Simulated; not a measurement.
Isoelectronic series with 52 electrons, all held in the configuration [Kr] 4d10 5s2 5p4, which need not be the ground one along the series. Method: Dirac Kohn-Sham, PBE, spin-unpolarised, spherical densities, finite nucleus; open shells are shared between the two j in proportion to 2j + 1; Fermi nuclear charge, rms radius of each element as measured or else 0.836 A^(1/3) + 0.57 fm; computed with a radial shooting solver on a logarithmic mesh with Libxc functionals. Total energies (hartree) and mean radii <r> (bohr):

ion	E (hartree)	5p3/2	5p1/2	5s1/2	4d5/2
Te	-6796.59382	2.715	2.584	2.087	0.9771
Xe2+	-7448.74257	2.116	2.037	1.786	0.8791
Ba4+	-8135.3197	1.797	1.735	1.575	0.8011
Ce6+	-8856.6442	1.583	1.529	1.415	0.7373
Nd8+	-9613.1172	1.423	1.375	1.290	0.6838
Sm10+	-10405.1674	1.298	1.253	1.187	0.6381
Gd12+	-11233.3525	1.196	1.153	1.100	0.5986
Dy14+	-12098.2187	1.110	1.069	1.026	0.5640
Er16+	-13000.3895	1.037	0.9970	0.9622	0.5334
Yb18+	-13940.5019	0.9742	0.9347	0.9058	0.5060
Hf20+	-14919.2978	0.9189	0.8799	0.8557	0.4815
W22+	-15937.5563	0.8698	0.8312	0.8109	0.4593
Os24+	-16996.0808	0.8260	0.7875	0.7704	0.4391
Pt26+	-18095.8332	0.7865	0.7481	0.7337	0.4207
Hg28+	-19237.7380	0.7508	0.7124	0.7001	0.4037
Pb30+	-20422.8831	0.7183	0.6797	0.6693	0.3882
Po32+	-21652.3670	0.6885	0.6497	0.6409	0.3737

Run times: 17 timed runs behind this took 0.11 to 0.13 s of wall time each (median 0.11 s), on one thread (processor not recorded).
